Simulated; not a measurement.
Computed order of ionisation of indium. At each step one electron was removed from each of the four highest sub-shells of the ion before, moves of one valence electron (up to charge 6) and the configuration listed by NIST were tried, and the lowest configuration was kept. Method: scalar-relativistic Kohn-Sham, BLYP, spin-polarised, spherical densities, finite nucleus; Fermi nuclear charge, rms radius of each element as measured or else 0.836 A^(1/3) + 0.57 fm; computed with a radial shooting solver on a logarithmic mesh with Libxc functionals. Open shells are filled with parallel spins first.

species	lowest configuration found	NIST configuration	margin to the next tried (eV)	IE (eV)	NIST IE (eV)	kind
In	[Kr] 4d10 5s2 5p1	same	4.959	5.460	5.786	exp.
In+	[Kr] 4d10 5s2	same	5.992	19.116	18.870	exp.
In2+	[Kr] 4d10 5s1	same	7.543	28.741	28.044	exp.
In3+	[Kr] 4d10	same	15.261	56.031	55.45	exp.
In4+	[Kr] 4d9	same	19.622	73.324	69	semi-emp.
In5+	[Kr] 4d8	same	24.177	91.607	90	theory
In6+	[Kr] 4d7	same	28.896	110.77	109	theory
In7+	[Kr] 4d6	same	63.906	130.73	130	theory
In8+	[Kr] 4d5	same	64.883	157.33	156	theory
In9+	[Kr] 4d4	same	59.912	179.51	178	theory
In10+	[Kr] 4d3	same	61.688	202.36	201	theory
In11+	[Kr] 4d2	same	63.577	225.83	226	theory
In12+	[Kr] 4d1	same	65.617	249.83	249	theory
In13+	[Kr]	same	67.866	344.68	341	theory

Reference values: NIST Atomic Spectra Database (exp. = measured, semi-emp. = semi-empirical, theory = theoretical value adopted there). Open shells are spherical and high-spin; term and fine-structure splittings are not resolved. Spin-orbit splitting is averaged out at the scalar-relativistic level.

Time and hardware: 15 timed runs behind this took 0.17 to 4.5 s of wall time each (median 0.2 s), on one thread (processor not recorded).
